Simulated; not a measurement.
Computed with an electronic-structure code on PBE0-D4/def2-TZVP structures; ΔE is electronic, products minus reactants. CBS: MP2 limit from def2 TZ/QZ plus the TZ coupled-cluster correction, frozen cores. DFT in def2-TZVPP. One conformer a species, not always the lowest.

Consider the formal exchange of groups at the Si–H bond: `O[SiH2][SiH2][SiH3]` + `C#CCCCO` → `O[SiH](O)[SiH2][SiH3]` + `C#CCCC`.

```json
{"species": "`O[SiH2][SiH2][SiH3]`", "PBE0-D4 energy (Eh)": "-948.16237"}
{"species": "`C#CCCCO`", "PBE0-D4 energy (Eh)": "-270.28443"}
{"species": "`O[SiH](O)[SiH2][SiH3]`", "PBE0-D4 energy (Eh)": "-1023.40700"}
{"species": "`C#CCCC`", "PBE0-D4 energy (Eh)": "-195.11254"}
```

(1) Work out ΔE.

Largest T1 diagnostic among the species: 0.013.

Answers

(1) ΔE = (-1023.40700) + (-195.11254) − (-948.16237) − (-270.28443) = -0.07274 Eh = -191.0 kJ/mol. CCSD(T)/CBS gives -199.1 kJ/mol.

From PBE to PBE0 (25 % exact exchange), in def2-TZVPP and without D4, ΔE moves by −4.0 kJ/mol.

Wall-clock times of runs on species here (12 to 14 atoms): PBE0-D4/def2-TZVPP single point (4 runs), 2.7 to 5 s each; CCSD(T)/def2-TZVPP single point (4 runs), 2 to 19 min each. They ran on 4 threads of Arm Neoverse V1. The hosts were shared, so the times are rough. The program was a development build.
